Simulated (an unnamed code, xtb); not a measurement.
# Ranking isomers of C5H4BN

3 gas-phase structures of C5H4BN, from a drawn sample of its isomers (lower ones may exist). Each was relaxed with GFN2-xTB:

A. `N#CC1=CC=CB1`, a singlet
B. `N#CC1=CBC=C1`, a singlet
C. `N#CB1C=CC=C1`, a singlet

Task: Estimate their order in r2SCAN-D4/def2-SVP energy at these geometries, lowest first.

Result: Calculated order at r2SCAN-D4/def2-SVP: C (0.0), A (10.3), B (12.9) kcal/mol.

Energies above the lowest of each column, in kcal/mol; the last columns are at PBE0-D3(BJ)/def2-SVP geometries:

```csv
structure,GFN2-xTB,HF/STO-3G,r2SCAN-D4/def2-SVP,PBE0-D3(BJ)/def2-SVP,CCSD(T)/def2-SVP + ΔMP2/def2-TZVPP
C,9.6,0.0,0.0,0.0,0.0
A,0.0,11.6,10.3,10.1,11.7
B,2.1,13.6,12.9,12.6,13.6
```

CCSD(T)/def2-SVP + ΔMP2/def2-TZVPP puts C lowest; GFN2-xTB picks A. ΔMP2 is the change of the MP2 energy from the smaller to the larger basis.

Programs: unnamed code, xtb 6.7.1.

The unnamed code was a development build.
